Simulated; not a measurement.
All-electron atom: La+ in [Xe] 5d2.

Method: Dirac Kohn-Sham, PBE, spin-unpolarised, spherical densities, point nucleus; open shells fill j = l - 1/2 first; computed with a radial shooting solver on a logarithmic mesh with Libxc functionals.

Energy parts (Ry):
| part | energy |
|---|---|
| total | -16994.5874 |
| kinetic | 18188.3078 |
| electron-nucleus | -41332.5913 |
| Hartree | 6557.4117 |
| exchange-correlation | -407.7157 |

Orbitals (lengths in bohr, moments of r in powers of bohr; r(max) is where P^2 peaks):
| orbital | occ. | eigenvalue (Ry) | <r> | <1/r> | r(max) |
|---|---|---|---|---|---|
| 1s1/2 | 2 | -2846.120 | 0.02507 | 62.03 | 0.01607 |
| 2s1/2 | 2 | -453.1053 | 0.1070 | 14.59 | 0.09108 |
| 2p1/2 | 2 | -427.3188 | 0.08991 | 14.57 | 0.06950 |
| 2p3/2 | 4 | -396.9537 | 0.09601 | 13.25 | 0.07466 |
| 3s1/2 | 2 | -97.12217 | 0.2848 | 5.254 | 0.2606 |
| 3p1/2 | 2 | -86.25577 | 0.2747 | 5.166 | 0.2473 |
| 3p3/2 | 4 | -80.33767 | 0.2867 | 4.837 | 0.2585 |
| 3d3/2 | 4 | -61.31412 | 0.2577 | 4.700 | 0.2083 |
| 3d5/2 | 6 | -60.04814 | 0.2615 | 4.616 | 0.2114 |
| 4s1/2 | 2 | -19.82529 | 0.6542 | 2.171 | 0.6087 |
| 4p1/2 | 2 | -15.82744 | 0.6746 | 2.067 | 0.6192 |
| 4p3/2 | 4 | -14.56860 | 0.7015 | 1.960 | 0.6433 |
| 4d3/2 | 4 | -8.01677 | 0.7620 | 1.741 | 0.6675 |
| 4d5/2 | 6 | -7.79820 | 0.7716 | 1.715 | 0.6754 |
| 5s1/2 | 2 | -3.12818 | 1.564 | 0.8494 | 1.412 |
| 5p1/2 | 2 | -2.05285 | 1.761 | 0.7471 | 1.548 |
| 5p3/2 | 4 | -1.87192 | 1.843 | 0.7089 | 1.614 |
| 5d3/2 | 2 | -0.53078 | 2.873 | 0.4537 | 2.216 |
| 5d5/2 | 0 | -0.51674 | 2.926 | 0.4450 | 2.253 |

The highest occupied level is 5d3/2 at -7.222 eV. For comparison, the ionisation energy in NIST's Atomic Spectra Database is 11.185 eV (measured). In exact Kohn-Sham theory the highest level is minus the ionisation energy, but local and semilocal functionals leave it too shallow, through self-interaction and a potential that decays too fast; potentials with the right tail come closer.

Beside tabulated values, note that spin-unpolarised runs miss the spin-polarisation part of the exchange energy of open shells.

Cost: the calculation behind this took 0.16 s of wall time on one thread (processor not recorded).
